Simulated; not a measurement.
Reactions of CH9GeNSi, SMILES `[SiH3]N[CH2][GeH3]`.

Isolated molecules relaxed with PBE0-D4/def2-TZVP; ΔE leaves out vibrations. CCSD(T)/CBS adds triple-zeta CCSD(T) − MP2 to the extrapolated MP2 energy (def2 sets, frozen cores). This one scheme is used for every species. Functionals use def2-TZVPP. B3LYP here is the variant with VWN-RPA as its local correlation; programs differ in this. def2 core potentials past Kr. For Ga, Ge, In, Te outer-core shells are correlated without core-valence functions, which leaves a few kJ/mol of doubt a bond. Scalar relativity is left out up to krypton. One conformer a species, not always the lowest.

```
                                                                                reaction  B3LYP-D4 (kJ/mol)  PBE0-D4 (kJ/mol)  ωB97X-V (kJ/mol)  MP2/CBS(def2) (kJ/mol)  CCSD(T)/CBS(def2) (kJ/mol)
                 `[SiH3]N[CH2][GeH3]` + `CN[SiH2]O` → `C[N]([GeH3])[SiH2]O` + `CN[SiH3]`                -29               -26               -30                     -33                         -31
`[SiH3]N[CH2][GeH3]` + `C[O][In]([OH])[OH]` → `C[O][In]([OH])[O][SiH3]` + `N[CH2][GeH3]`                -54               -51               -56                     -56                         -58
                           `[SiH3]N[CH2][GeH3]` + `B[Te]C` → `C[Te][GeH3]` + `BCN[SiH3]`                -10                -8               -11                      -2                           0
             `[SiH3]N[CH2][GeH3]` + `OB1N[SiH2]1` → `[SiH3]OB1N[SiH2]1` + `N[CH2][GeH3]`                -50               -46               -51                     -51                         -52
                                 `[SiH3]N[CH2][GeH3]` + H₂S → `S[CH2][GeH3]` + `N[SiH3]`                -28               -31               -30                     -38                         -33
                       `[SiH3]N[CH2][GeH3]` + `OC[TeH]` → `[GeH3][O]C[TeH]` + `CN[SiH3]`                -42               -33               -43                     -40                         -38
  `[SiH3]N[CH2][GeH3]` + `O[SiH2][O][AlH2]` → `O[SiH]([SiH3])[O][AlH2]` + `N[CH2][GeH3]`                 53                41                51                      65                          55
                    `[SiH3]N[CH2][GeH3]` + `[OH][GeH3]` → `[GeH3][O][GeH3]` + `CN[SiH3]`                -55               -47               -56                     -52                         -52
     `[SiH3]N[CH2][GeH3]` + `C[SiH](O)[GaH2]` → `O[SiH]([SiH3])[GaH2]` + `CN[CH2][GeH3]`                107                96               106                     122                         111
                                  `[SiH3]N[CH2][GeH3]` + ethylene → `C=CCN[SiH3]` + GeH₄                 -2                -4                -4                       3                           2
```

Largest T1 diagnostic: 0.017, for `C[O][In]([OH])[OH]`.

Wall-clock times of runs on species here (3 to 14 atoms): PBE0-D4/def2-TZVPP single point (27 runs), 0.25 to 12 s each on 2 to 4 threads, plus one NVIDIA H100 GPU for one of the runs; B3LYP-D4/def2-TZVPP single point (27 runs), 0.25 to 18 s each on 2 to 4 threads, plus one NVIDIA H100 GPU for one of the runs; wB97X-V/def2-TZVPP single point (27 runs), 0.45 to 27 s each on 2 to 4 threads, plus one NVIDIA H100 GPU for one of the runs; PBE0-D4/def2-TZVP relaxation (27 runs), 0.6 s to 1.9 min each on 2 to 4 threads, plus one NVIDIA H100 GPU for 3 of the runs; CCSD(T)/def2-TZVPP single point (27 runs), 0.3 s to 12 min each on 2 to 4 threads, plus one NVIDIA H100 GPU for 3 of the runs; PBE0-D4/def2-TZVP vibrational analysis (21 runs), 2.9 s to 4.6 min each on 2 to 4 threads. They ran on various AMD EPYC, Arm Neoverse and Intel Xeon processors (where recorded). Some hosts and some GPUs were shared with other jobs. The program was a development build.
